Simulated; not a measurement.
Reactions of C$_{7}$H$_{14}$ (`C/C=C/CCCC`).

Program: an electronic-structure code. Geometries: PBE0-D4/def2-TZVP. ΔE: electronic, gas phase. CBS: MP2 limit from def2 TZ/QZ plus the TZ coupled-cluster correction, frozen cores. This one scheme is used for every species. Double bonds are as drawn, so ΔE can hold a change between cis and trans. Triplets are unrestricted, without spin–orbit coupling. For Br outer-core shells are correlated without core-valence functions, which leaves a few kJ/mol of doubt a bond. Scalar relativity is left out up to krypton. One conformer a species, not always the lowest.

(1) Order these by ΔE at CCSD(T)/CBS, lowest first. (An estimate is asked.)
A. `C/C=C/CCCC` + `CCCCC(=O)O` → `CCCCC(=O)OCCC` + `C/C=C/C`
B. `C/C=C/CCCC` → `C/C=C/CCC` + `[CH2]` (triplet)
C. `C/C=C/CCCC` → `CC/C=C(\C)CC`
D. `C/C=C/CCCC` + HBr → `C/C=C/Br` + `CCCC`
E. `C/C=C/CCCC` + H₂ → `C/C=C/CC` + `CC`
F. `C/C=C/CCCC` → `CC(C)=CC(C)C`
G. `C/C=C/CCCC` → `CC1(C)CCCC1`

Largest T1 diagnostic: 0.013, for `CCCCC(=O)O`.

## Answers

(1) G (-0.71 eV), E (-0.59 eV), F (-0.13 eV), C (-0.05 eV), D (+0.21 eV), A (+0.33 eV), B (+4.52 eV).

Wall-clock times of runs on species here: PBE0-D4/def2-TZVP vibrational analysis (7 runs), 0.15 s to 3.1 min each. They ran on 2 to 4 threads of various AMD EPYC, Arm Neoverse and Intel Xeon processors (where recorded). Some shared hosts; development build.
